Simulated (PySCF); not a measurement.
# Fine-structure interval of Rn⁴⁹⁺ by level of theory

Rn⁴⁹⁺ [Kr] 4d1 [4d3/2^1, M_J = 3/2] → Rn⁴⁹⁺ [Kr] 4d1 [4d5/2^1, M_J = 5/2], as a difference of total energies. Calculation: PySCF 2.14, in an uncontracted even-tempered set (16 s from 7.1 bohr⁻², ratio 2.8; 14 p from 9.3 bohr⁻², ratio 2.8; 9 d from 9.3 bohr⁻², ratio 2.8; 3 f from 33 bohr⁻², ratio 3); the two-component X2C-1e Hamiltonian. Correlated levels: [Ar] 3d10 frozen; the 94 highest virtual spinors dropped. "Screened" scales the spin-orbit matrix elements by Boettger's factors to mimic the two-electron term; Breit and QED terms are absent.

```csv
method,fine-structure interval (cm⁻¹)
GHF (screened spin-orbit),357780
GMP2 (screened spin-orbit),358720
GHF (bare spin-orbit),405470
```
